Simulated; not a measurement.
An input meant for Si(NCO)H3 (CH3NOSi) (charge 0, singlet; atoms displaced at random, 0.03 Å in each coordinate).

```yaml
crystal:
  periodic: [false, false, false]
  atoms:
    - {symbol: Si, position_ang: [-0.010026, 0.019886, -1.015765]}
    - {symbol: N, position_ang: [-0.001518, 0.064412, 0.686271]}
    - {symbol: C, position_ang: [0.031682, 0.014445, 1.916081]}
    - {symbol: O, position_ang: [-0.009164, -0.029444, 3.059406]}
    - {symbol: H, position_ang: [1.374195, -0.017767, -1.522354]}
    - {symbol: H, position_ang: [-0.654379, 1.218827, -1.559838]}
    - {symbol: H, position_ang: [-0.680944, -1.214558, -1.574545]}
basis:
  gaussian: {orbitals: def2-mTZVP}
hamiltonian: {xc: {name: HF}}
correlation: {method: mp2, frozen_orbitals: {Si: 0}}
scf: {lower_state_search: off}
```

```sh
$ dft run in.yaml --threads 4 --pin off --events-out ev --progress --plain --max-ram 3916MiB
```

Output, abridged:

```
Functional definition: HF
Error: "frozen_orbitals" has no count for N
```

(1) What is wrong with this run?

Results:

(1) Frozen orbitals are typed for one element alone, and the program wants a count for each (the count typed has to fit that element's core, too). The program refused the input.

Timing: the calculation behind this (7 atoms in its input) lasted 0.05 s of wall time on 4 threads of Arm Neoverse V1. The host was shared with other jobs. The program was a development build.
